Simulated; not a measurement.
All-electron atom: Yb LX in [Ne] 3d1 (not the ground configuration).

Calculated with a radial shooting solver on a logarithmic mesh with Libxc functionals: scalar-relativistic Kohn-Sham, XLYP, spin-polarised, spherical densities, point nucleus; open shells are filled with parallel spins first (spin-orbit coupling, left out, can overturn this in heavy ions).

Energy parts (eV):
total: -271833.52
kinetic: 303422.22
electron-nucleus: -593974.45
Hartree: 22331.30
exchange-correlation: -3612.59

Orbitals (lengths in bohr, moments of r in powers of bohr; <r^-3> diverges for s and p1/2):
orbital  occ.  eigenvalue (eV)      <r^2>  <1/r>  <r^-3>
1s up       1        -66151.90  0.0005286  80.73       -
1s down     1        -66151.89  0.0005286  80.73       -
2s up       1        -14982.18   0.007943  19.11       -
2s down     1        -14974.20   0.007935  19.12       -
2p up       3        -13794.40   0.006439  17.52   16540
2p down     3        -13788.30   0.006430  17.53   16560
3d up       1        -5534.086    0.03243  6.995   639.3
3d down     0        -5517.229    0.03253  6.992   639.3

The highest occupied level is 3d up at -5534.1 eV. The density falls to 0.001 e/bohr^3 at r = 0.52 bohr. Summed over all electrons, <r^2> = 0.08797 bohr^2, which gives a Langevin (diamagnetic) susceptibility term of -0.0697 x 10^-6 cm^3/mol.

Time and hardware: the calculation behind this took 0.1 s of wall time on one thread (processor not recorded).
